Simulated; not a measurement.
The same ligand exchange along the group Mg, Zn, Cd.

Computed with an electronic-structure code on PBE0-D4/def2-TZVP structures; ΔE is electronic, products minus reactants. CCSD(T)/CBS adds triple-zeta CCSD(T) − MP2 to the extrapolated MP2 energy (def2 sets, frozen cores). This one scheme is used for every species. Elements past krypton have def2 core potentials. For Cd, Mg outer-core shells are correlated without core-valence functions, which leaves a few kJ/mol of doubt a bond. Scalar relativity is left out up to krypton. Each species was taken in one conformer, which may not be the lowest.

Question: Order these by ΔE at CCSD(T)/CBS, lowest first. (Estimate.)
A. `[SiH3][O][Cd][Cl]` + `O[SiH3]` → `[SiH3][O][Cd][O][SiH3]` + HCl
B. `[SiH3][O][Zn][Cl]` + `O[SiH3]` → `[SiH3][O][Zn][O][SiH3]` + HCl
C. `[SiH3][O][Mg][Cl]` + `O[SiH3]` → `[SiH3][O][Mg][O][SiH3]` + HCl

Answer: C (+9.2 kcal/mol), B (+17.4 kcal/mol), A (+22.6 kcal/mol).

Largest T1 diagnostic: 0.015, for `[SiH3][O][Zn][O][SiH3]`.

Wall-clock times of runs on species here: PBE0-D4/def2-TZVP vibrational analysis (8 runs), 1.5 s to 2.7 min each. They ran on 2 to 4 threads of various AMD EPYC and Arm Neoverse processors (where recorded), plus one NVIDIA H100 GPU for 2 of the runs. Some shared hosts and GPUs; development build.
